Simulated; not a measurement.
PBE against PBE0 for WF6, multiplicity 3. Each level is taken at its own relaxed geometries (where no basis is named, def2-TZVP with def2 ECPs; DFT functionals carry a dispersion term only where D3 is named).

The structure compared is the lowest at PBE0 among those that both levels reach and that pass the checks made (modes over 15 cm⁻¹, clear bonding, no singlet with degenerate open orbitals and, where defined, T1 under 0.022 for singlets or 0.03 for open shells and <S²> within 0.1 of the pure value). Its geometry at PBE0:

```xyz
7

W     -0.0345     0.1420     0.1238
F      1.0207    -0.6636    -1.4344
F     -1.2884     0.5083     1.4367
F     -1.1454     0.7276    -1.2028
F     -0.4427    -1.7140    -0.6368
F      0.7329     1.7727     0.5508
F      1.1574    -0.7730     1.1626
```
Charge 0, spin multiplicity 3.

```
quantity                                 PBE   PBE0  PBE − PBE0
-------------------------------------  -----  -----  ----------
shortest F–W bond (Å)                  1.849  1.827      +0.022
longest F–W bond (Å)                   2.069  2.047      +0.022
highest mode (cm⁻¹)                      704    752         -48
harmonic zero-point energy (kcal/mol)   7.50   7.96       -0.46
```

The ab initio and DFT runs are unrestricted. Only some starts were tried; other isomers or loose complexes may lie lower. Modes are matched by rank, not by symmetry. 

PBE0 is itself an approximate functional, so these are differences between two approximations. Differences are taken before rounding.
Like structures have the same bonds, angles within 12° and torsions within 30°; open shells and d-metal species must also agree within 0.045 Å and 12 % in the top mode, and such a diatomic may not be both longer by over 0.015 Å and stiffer by over 3 % at one level, to screen out the grossest mismatches of electronic state.
Spin–orbit coupling is left out, which matters for heavy atoms. The multiplicity was held at 3, so this distorted structure belongs to an excited state; the ground state of WF6 is the closed-shell, octahedral d⁰ singlet, which is not compared here.
Bonds are judged by distance (1.2 times the sum of covalent radii, 1.32 for bridging hydrogen, 1.5 where pieces are held stiffly; atoms across a flat four-ring of two O, N, S or halogen bridges, and doubly bridged s-block atoms, are not joined).
